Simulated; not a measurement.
`C=[CH][Zn][CH3]` + `NB(F)F` → `CNB(F)F` + `C=[CH][ZnH]` at 500 K and 1 bar (substitution at a C–Zn bond).

Gas-phase electronic energies from the program, PBE0-D4/def2-TZVP geometries. CCSD(T)/CBS adds triple-zeta CCSD(T) − MP2 to the extrapolated MP2 energy (def2 sets, frozen cores). Scalar relativity is left out up to krypton. Each species was taken in one conformer, which may not be the lowest.

```json
{"species": "`C=[CH][Zn][CH3]`", "CCSD(T)/CBS energy (Eh)": "-1896.11290", "H − E (kJ/mol)": "243.7", "S (J/(mol·K))": "401.4"}
{"species": "`NB(F)F`", "CCSD(T)/CBS energy (Eh)": "-280.46129", "H − E (kJ/mol)": "125.6", "S (J/(mol·K))": "310.3"}
{"species": "`CNB(F)F`", "CCSD(T)/CBS energy (Eh)": "-319.70892", "H − E (kJ/mol)": "209.3", "S (J/(mol·K))": "363.2"}
{"species": "`C=[CH][ZnH]`", "CCSD(T)/CBS energy (Eh)": "-1856.83987", "H − E (kJ/mol)": "155.4", "S (J/(mol·K))": "326.9"}
```

H − E and S are ideal-gas, rigid-rotor, harmonic terms from PBE0-D4/def2-TZVP, for one conformer and one mirror image of each species. 1 Eh = 2625.50 kJ/mol, R = 8.31446 J/(mol·K).

**Question.** By hand: ΔE, ΔH, ΔS and ΔG.

**Answer.** ΔE = (-319.70892) + (-1856.83987) − (-1896.11290) − (-280.46129) = 0.02540 Eh = 66.7 kJ/mol. Δ(H − E) = 209.3 + 155.4 − 243.7 − 125.6 = -4.6, so ΔH = 62.1 kJ/mol. ΔS = 363.2 + 326.9 − 401.4 − 310.3 = -21.6 J/(mol·K). ΔG = 62.1 − 500 × (-21.6)/1000 = 72.9 kJ/mol.

**Question.** By hand: the equilibrium constant, and the temperature at which ΔG would vanish if ΔH and ΔS stayed fixed.

**Answer.** log₁₀ K = −ΔG/(RT ln 10) = -7.6. ΔH and −TΔS have one sign here, so there is no such temperature.

ΔH outweighs TΔS. A doubt of 5 kJ/mol in ΔE shifts log₁₀ K by 0.5 here. Other conformers and mirror images would add mixing entropy, several J/(mol·K) or more a flexible species. Modes under 60 cm⁻¹, often nearly free rotors, make the harmonic entropy too high. These are equilibria of isolated gas molecules and say nothing of rates. Largest T1 diagnostic: 0.015 (customary marks: 0.02 for closed shells, 0.045 for open ones).

Wall-clock times of runs on species here (6 to 10 atoms): PBE0-D4/def2-TZVP relaxation (4 runs), 17 to 30 s each; PBE0-D4/def2-TZVP vibrational analysis (4 runs), 53 s to 2.9 min each. They ran on 2 to 4 threads of Arm Neoverse V1 or Arm Neoverse V2 (where recorded). Some hosts were shared, and the program was a development build.
